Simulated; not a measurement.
The numbers below are computed, except where a source is named.
Species: Cu III. Configuration: [Ar] 3d(up 4.75, down 4.25) (fractional occupations, a model configuration). Level of theory: non-relativistic Kohn-Sham, SCAN, spin-polarised, spherical densities, point nucleus; meta-GGA in the generalised Kohn-Sham scheme (a radial shooting solver on a logarithmic mesh with Libxc functionals).

Local quantities along the radius. ELF = 1/(1 + alpha^2) is the electron localisation function; alpha = (tau - tau_W)/tau_unif compares the Pauli kinetic energy density with that of the uniform gas (summed over spins).

r (bohr)    ELF    alpha
0.002797  1.000  0.01653
0.003179  1.000  0.01703
0.003585  1.000  0.01758
0.004042  1.000  0.01821
0.004557  1.000  0.01896
0.005138  1.000  0.01985
0.005793  1.000  0.02089
0.006531  1.000  0.02214
0.007364  0.999  0.02363
0.008303  0.999  0.02544
0.009437  0.999  0.02782
0.01064   0.999  0.03059
0.012     0.999  0.03405
0.01353   0.999  0.03843
0.01525   0.998  0.04404
0.0172    0.997  0.05137
0.01939   0.996  0.06109
0.02186   0.995  0.07423
0.02465   0.992  0.09237
0.02801   0.986   0.1200
0.03158   0.976   0.1578
0.03561   0.956   0.2133
0.04015   0.919   0.2962
0.04527   0.850   0.4199
0.05104   0.735   0.6010
0.05755   0.577   0.8562
0.06489   0.424    1.166
0.07316   0.323    1.448
0.08315   0.283    1.590
0.09375   0.311    1.489
0.1057    0.397    1.231
0.1192    0.526   0.9502
0.1344    0.658   0.7207
0.1515    0.750   0.5768
0.1708    0.799   0.5013
0.1926    0.809   0.4866
0.2172    0.773   0.5421
0.2468    0.658   0.7217
0.2783    0.457    1.091
0.3138    0.278    1.610
0.3538    0.201    1.991
0.3989    0.238    1.788
0.4497    0.382    1.273
0.5071    0.565   0.8773
0.5717    0.699   0.6558
0.6446    0.759   0.5627
0.7326    0.773   0.5420
0.826     0.750   0.5767
0.9314    0.694   0.6636
1.05      0.600   0.8169
1.184     0.471    1.060
1.335     0.338    1.401
1.505     0.217    1.902
1.697     0.129    2.595
1.913     0.074    3.541
2.175     0.039    4.990
2.452     0.019    7.100
2.765     0.009    10.63
3.117     0.003    17.07
3.514     0.001    29.82

On this mesh the ELF has minima near r = 0.083, 0.35 bohr, which separate the shells, and maxima near 0.19 (0.81), 0.73 (0.77).

The run behind this needed 0.12 s of wall time on one thread of AMD EPYC 7R43. The host was shared with other jobs.
